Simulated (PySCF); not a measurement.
Al(F)(Me)2(SH2) (C2H8AlFS), SMILES S.[Al]([CH3])([F])[CH3] (of its parts, which are bonded in the computed structure), neutral, multiplicity 1. Atoms are numbered in the order given.

```xyz
13

Al     0.6402     0.2549    -0.0038
F      1.1610    -0.8372    -1.1924
C      1.1406    -0.1850     1.8367
H      1.0924    -1.2696     2.0363
H      0.4958     0.3221     2.5758
H      2.1770     0.1295     2.0532
C      0.2350     2.0640    -0.6317
H     -0.4227     2.6108     0.0665
H     -0.2525     2.0633    -1.6221
H      1.1562     2.6644    -0.7344
S     -1.7518    -0.6804     0.0244
H     -1.8732    -0.7174    -1.3176
H     -1.3686    -1.9705     0.1024
```

Geometry optimised at ωB97X-D3(BJ)/def2-SVP. The structure was generated by enumeration; whether it is a known compound was not checked.

Two levels are set side by side: PBE/pcSseg-1 (PySCF) and KT2/pcSseg-1 (PySCF). GIAO shifts against CFCl3 (¹⁹F), H2S (³³S), TMS (¹H), TMS (¹³C) at the same level; non-relativistic, no solvent, atoms listed together averaged. Differences are taken from unrounded values.

```json
[
 {"quantity": "δ(¹⁹F) of F2 (ppm)", "KT2": "-187.9"},
 {"quantity": "δ(¹³C) of C3, C7 (ppm)", "KT2": "-8.9"},
 {"quantity": "δ(³³S) of S11 (ppm)", "KT2": "60.8"},
 {"quantity": "δ(¹H) of H12, H13 (ppm)", "KT2": "2.42"}
]
```

**Question.** What does PBE give, and how far is it from KT2? (An estimate is asked for; the answer gives what the named calculation found.)

**Answer.** 
| quantity | PBE | PBE minus KT2 |
|---|---|---|
| δ(¹⁹F) of F2 (ppm) | -181.7 | 6.2 |
| δ(¹³C) of C3, C7 (ppm) | -9.5 | -0.6 |
| δ(³³S) of S11 (ppm) | 65.7 | 4.9 |
| δ(¹H) of H12, H13 (ppm) | 2.39 | -0.03 |

Rough cost on one machine, each run with all the roots and properties that it gave: KT2 against PBE within a factor of 2.
